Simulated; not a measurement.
## Molecular dynamics of C$_{2}$H$_{5}$NOSi

The input (input.yaml):

```yaml
crystal:
  periodic: [false, false, false]
  atoms:
    - { symbol: "N", position_ang: [-1.955209, -0.486148, -0.168333] }
    - { symbol: C, position_ang: [-0.683806, -0.205247, -0.080376] }
    - { symbol: C, position_ang: [0.155007, 0.92622, 0.621691] }
    - { symbol: O, position_ang: [1.526283, 0.489364, 0.220716] }
    - { symbol: Si, position_ang: [0.948322, -0.901782, -0.684576] }
    - { symbol: H, position_ang: [-2.490508, 0.269284, 0.390103] }
    - { symbol: H, position_ang: [0.03253, 0.943333, 1.730775] }
    - { symbol: H, position_ang: [-0.082431, 1.948192, 0.241186] }
    - { symbol: H, position_ang: [1.392919, -2.181507, -0.161747] }
    - { symbol: H, position_ang: [1.239995, -0.852909, -2.106339] }
magnetization:
  spin_polarized: true
basis:
  gaussian: { orbitals: STO-3G }
hamiltonian:
  xc: b3lyp
  dispersion: d4
md:
  timestep: 0.25
  n_steps: 223
  ensemble: nvt_nose_hoover
  temperature: 2000.0
  initial_velocities: maxwell_boltzmann
  seed: 336720
  nose_hoover: { tau: 1.0, chain_length: 1 }
```

Run as:

```bash
$ dft run input.yaml --threads 1 --pin off --max-ram 2048MiB --backend cpu --events-out ev --progress --plain --runs-dir out
```

It starts from a relaxed structure.

Output, in part (step lines, the closing report, with atoms numbered from 0):

```
md step     0: t =     0.00 fs  T =  2000.0 K  F+E_penalty+E_count = -13403.99250701 eV  E_kin = 2.068160 eV  conserved = -13401.92434703 eV  (28 SCF iters)
[... lines left out ...]
Total energy: -13400.24942002 eV, -492.4500831703 hartree
Atom 0 at    -1.846475    -0.237025    -0.355811 Å, force     0.367391    -2.173711     1.801658 eV/Å
Atom 1 at    -0.544811    -0.417183    -0.033726 Å, force    -8.318281     3.052577     3.310801 eV/Å
Atom 2 at     0.039122     0.658638     0.920346 Å, force     6.132302     2.593294    -0.451824 eV/Å
Atom 3 at     1.437091     0.739770    -0.126976 Å, force    -3.553241    -0.818611     1.831282 eV/Å
Atom 4 at     0.901085    -0.922019    -0.607540 Å, force     7.761682    -0.558458    -4.249003 eV/Å
Atom 5 at    -2.177926    -0.023837     0.693644 Å, force    -0.478497     1.272143    -1.809741 eV/Å
Atom 6 at     0.558327     0.687756     1.945199 Å, force    -0.854775    -1.894504    -0.878125 eV/Å
Atom 7 at    -0.377888     1.703317     0.967616 Å, force    -0.828139    -0.850769    -1.029526 eV/Å
Atom 8 at     1.676970    -1.767010     0.130321 Å, force     0.644449    -1.520843     2.740891 eV/Å
Atom 9 at     1.358473    -1.632415    -1.779972 Å, force    -0.872891     0.898883    -1.266413 eV/Å
Dipole moment:     0.061906    -0.072359     0.275918 e Å
```

The steps, from the saved trajectory:

| time (fs) | T (K) | potential energy less start (eV) | conserved less start (meV/atom) |
| --- | --- | --- | --- |
| 0.0 | 2000 | 0.000 | 0.00 |
| 1.8 | 1840 | 0.293 | 0.07 |
| 3.5 | 2072 | 0.887 | 0.11 |
| 5.2 | 1965 | 1.671 | 0.14 |
| 7.0 | 1905 | 2.502 | 0.22 |
| 8.8 | 2400 | 3.047 | 0.28 |
| 10.5 | 1750 | 3.041 | 0.12 |
| 12.2 | 1953 | 3.147 | 0.16 |
| 14.0 | 2233 | 3.369 | 0.21 |
| 15.8 | 1743 | 3.454 | 0.22 |
| 17.5 | 2284 | 3.333 | 0.13 |
| 19.2 | 1728 | 3.501 | 0.24 |
| 21.0 | 2296 | 3.359 | 0.15 |
| 22.8 | 1795 | 3.332 | 0.17 |
| 24.5 | 1969 | 3.345 | 0.21 |
| 26.2 | 2323 | 3.051 | 0.20 |
| 28.0 | 1604 | 2.649 | 0.11 |
| 29.8 | 2221 | 2.448 | 0.08 |
| 31.5 | 1865 | 2.642 | 0.17 |
| 33.2 | 1997 | 2.737 | 0.13 |
| 35.0 | 2109 | 2.897 | 0.19 |
| 36.8 | 1926 | 2.863 | 0.24 |
| 38.5 | 2238 | 2.330 | 0.15 |
| 40.2 | 1725 | 1.841 | 0.09 |
| 42.0 | 2141 | 1.513 | 0.13 |
| 43.8 | 2018 | 1.139 | 0.06 |
| 45.5 | 1692 | 1.026 | 0.05 |
| 47.2 | 2335 | 1.164 | 0.09 |
| 49.0 | 1770 | 1.398 | 0.09 |
| 50.8 | 1931 | 1.717 | 0.06 |
| 52.5 | 2107 | 2.521 | 0.19 |
| 54.2 | 1830 | 3.347 | 0.25 |

All steps were run. The conserved energy stayed within 0.3 meV per atom of its start (net change 0.3 meV per atom), so the integration is sound. A run of 0.056 ps of so small a system gives no equilibrium averages. Limits of this set-up: minimal basis.

The same pairs are bonded in the first frame and the last. Pairs count as bonded within 1.25 times the sum of covalent radii (0.12 Å more for H–H).

Last frame:

```xyz
10
Properties=species:S:1:pos:R:3
N -1.847 -0.237 -0.356
C -0.545 -0.417 -0.034
C 0.039 0.659 0.920
O 1.437 0.740 -0.127
Si 0.901 -0.922 -0.608
H -2.178 -0.024 0.694
H 0.558 0.688 1.945
H -0.378 1.703 0.968
H 1.677 -1.767 0.130
H 1.359 -1.632 -1.780
```

The run took 9.4 min on 1 thread of Arm Neoverse V2, on a shared host, peak memory 0.13 GiB.
